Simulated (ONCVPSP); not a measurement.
**What the settings do to the ONCV potential of americium (Am)**

Base potential:

| Property | Result |
| --- | --- |
| Element | americium (Am) |
| Generator | ONCVPSP 4.0.1 |
| Type | optimised norm-conserving Vanderbilt (ONCV) |
| Functional | LDA (Perdew-Zunger) |
| Relativity | scalar-relativistic |
| Frozen core | [Xe] 4f14 5d10 |
| Valence charge | 17 |
| Reference configuration | 5f7 6s2 6p6 7s1.75 7p0.25 |
| Partial waves | 6s+7s: rc 2.00 bohr, ncon 5, nbas 10, qcut 5.2 1/bohr, 3 projectors, debl 3.9 Ha; 6p+7p: rc 2.85 bohr, ncon 3, nbas 7, qcut 5.4 1/bohr, 2 projectors; d scattering state at 0.17 Ha: rc 2.55 bohr, ncon 4, nbas 9, qcut 3.7 1/bohr, 2 projectors, debl 2.3 Ha; 5f: rc 1.65 bohr, ncon 4, nbas 9, qcut 9.5 1/bohr, 2 projectors, debl 0.4 Ha |
| Local potential | polynomial inside 1.30 bohr (lpopt 5, dvloc0 2 Ha) |
| Core correction | Teter function, fcfact 5.25, rcfact 1.75 |

In the d channel the program set the typed energies aside and used 0.050, 2.350 Ha.

All-electron outer shells of the reference configuration (LDA (Perdew-Zunger), scalar-relativistic, ld1.x):

```json
{"shell": "5d", "level (eV)": "-111.61", "outermost node (bohr)": "0.41", "outermost maximum (bohr)": "0.75"}
{"shell": "6s", "level (eV)": "-51.50", "outermost node (bohr)": "0.73", "outermost maximum (bohr)": "1.26"}
{"shell": "6p", "level (eV)": "-23.45", "outermost node (bohr)": "0.83", "outermost maximum (bohr)": "1.52"}
{"shell": "7s", "level (eV)": "-4.35", "outermost node (bohr)": "1.66", "outermost maximum (bohr)": "3.39"}
{"shell": "5f", "level (eV)": "-3.10", "outermost node (bohr)": "0.41", "outermost maximum (bohr)": "0.96"}
{"shell": "7p", "level (eV)": "-1.23", "outermost node (bohr)": "2.14", "outermost maximum (bohr)": "5.06"}
```

Cutoffs, loose and tight: the cutoffs (Ha) at which the residual kinetic energy of the hardest occupied pseudo-wave falls to 1 and 0.1 mHa per electron. They do not see the model core or the augmentation charge, which bear on the density cutoff. Test errors are all-electron minus pseudo excitation energies from the reference, over the configurations 5f7 6s2 6p6 7s2 7p0; 5f7 6s2 6p6 7s1 7p0; 5f7 6s2 6p6 7s0 7p0; 5f5 6s2 6p6 7s0 7p0. A dash means not determined; rows that change the core or the reference have their own tests. The largest error is taken over the tests solved by every variant that gives reliable tests at all: 5f7 6s2 6p6 7s0 7p0; 5f7 6s2 6p6 7s1 7p0; 5f7 6s2 6p6 7s2 7p0.

```tsv
change	outcome	cutoff, loose	cutoff, tight	bound ghosts	GHOST(+) flags above zero	largest test error (meV)
base	generated, projector energies reset by the program	39 Ha	44 Ha	none	s, p	-17
core correction Teter function, fcfact 5.3, rcfact 1.75	generated, projector energies reset by the program	39 Ha	44 Ha	none	s, p	-17
local potential polynomial inside 1.45 bohr (lpopt 1, dvloc0 0 Ha)	generated, projector energies reset by the program	39 Ha	44 Ha	none	s	-17
```

Question: What comes out with this change to the base: reference 5f7 6s2 6p6 7s2; wave 6p+7p: rc 2.85 bohr, ncon 3, nbas 7, qcut 5.4 1/bohr, 2 projectors becomes 6p: rc 2.85 bohr, ncon 3, nbas 7, qcut 5.4 1/bohr, 2 projectors, debl 1.1 Ha?

Answer: outcome: generated, projector energies reset by the program; cutoff, loose: 39 Ha; cutoff, tight: 44 Ha; bound ghosts: none; GHOST(+) flags above zero: s, p; largest test error (meV): +60 over the solved tests; 1 of 4 tests not solved or not reliable.

Question: What comes out with this change to the base: s: qcut 3.9; p: qcut 4.1; d: qcut 2.8; f: qcut 7.2?

Answer: outcome: generated, projector energies reset by the program; cutoff, loose: 115 Ha; cutoff, tight: 134 Ha; bound ghosts: none; GHOST(+) flags above zero: s, p; largest test error (meV): -16.

Question: What comes out with this change to the base: core correction none?

Answer: outcome: generated, projector energies reset by the program; cutoff, loose: 39 Ha; cutoff, tight: 44 Ha; bound ghosts: none; GHOST(+) flags above zero: s, p; largest test error (meV): -12.

Time and hardware: 5 timed runs behind this took 6.3 to 6.6 s of wall time each (median 6.4 s), on one thread (processor not recorded).
